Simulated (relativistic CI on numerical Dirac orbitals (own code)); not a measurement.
# Slater and spin-orbit integrals, Hs LXXI

These numbers are calculated, not measured: Dirac-Coulomb-Breit CI, KLI orbitals optimised for each configuration, a model potential for QED, unscaled Slater integrals (own radial code, finite nucleus).

Slater integrals F^k, G^k are unscaled and averaged over j, outside the closed core [Ar] 3d10; ζ comes from projecting the Hamiltonian with its Breit term on Σ l·s of the shell.

- 4s²4p⁶4d²: F^2(4d,4d) = 406030, F^4(4d,4d) = 276630, ζ(4d) = 435900 cm⁻¹; <r>(4d) = 0.2436, <r^2>(4d) = 0.06808 (bohr units).
- 4s²4p⁶4d4f: ζ(4d) = 435540, F^2(4d,4f) = 412030, F^4(4d,4f) = 266100, G^1(4d,4f) = 385820, G^3(4d,4f) = 276540, G^5(4d,4f) = 206460, ζ(4f) = 97997 cm⁻¹; <r>(4d) = 0.2437, <r^2>(4d) = 0.06816, <r>(4f) = 0.2216, <r^2>(4f) = 0.05522 (bohr units).
- 4s²4p⁵4d³: ζ(4p) = 3.9705e+06, F^2(4d,4d) = 406000, F^4(4d,4d) = 276610, F^2(4p,4d) = 404410, G^1(4p,4d) = 492830, G^3(4p,4d) = 316180, ζ(4d) = 435140 cm⁻¹; <r>(4p) = 0.242, <r^2>(4p) = 0.0669, <r>(4d) = 0.2436, <r^2>(4d) = 0.06809 (bohr units).

(1) Give the Racah parameters of the d shell in 4s²4p⁶4d².

Averages of the first 10 configurations, taken without configuration mixing, which lowers the lowest level and can move excited configurations by several eV; other configurations of the list can lie among them:

```
Configuration  Parity  States  Average energy above the lowest level (eV)
    4s²4p⁶4d²    even      45                                       169.6
   4s²4p⁶4d4f     odd     140                                       593.2
    4s²4p⁵4d³     odd     720                                       799.1
  4s²4p⁵4d²4f    even    3780                                      1218.6
     4s4p⁶4d³    even     240                                      1518.8
   4s4p⁶4d²4f     odd    1260                                      1938.3
   4s²4p⁶4f5s     odd      28                                      1972.5
   4s²4p⁶4d5s    even      20                                      1550.2
   4s²4p⁶4d5p     odd      60                                      1874.4
    4s²4p⁶4f²    even      91                                      1021.6
```

Answers

(1) B = F²/49 − 5F⁴/441 = 5150 cm⁻¹ and C = 35F⁴/441 = 21955 cm⁻¹.

The calculation behind this took 2.2 s (wall time) on one thread of Arm Neoverse N1. The host was shared with other jobs, which can slow a run.
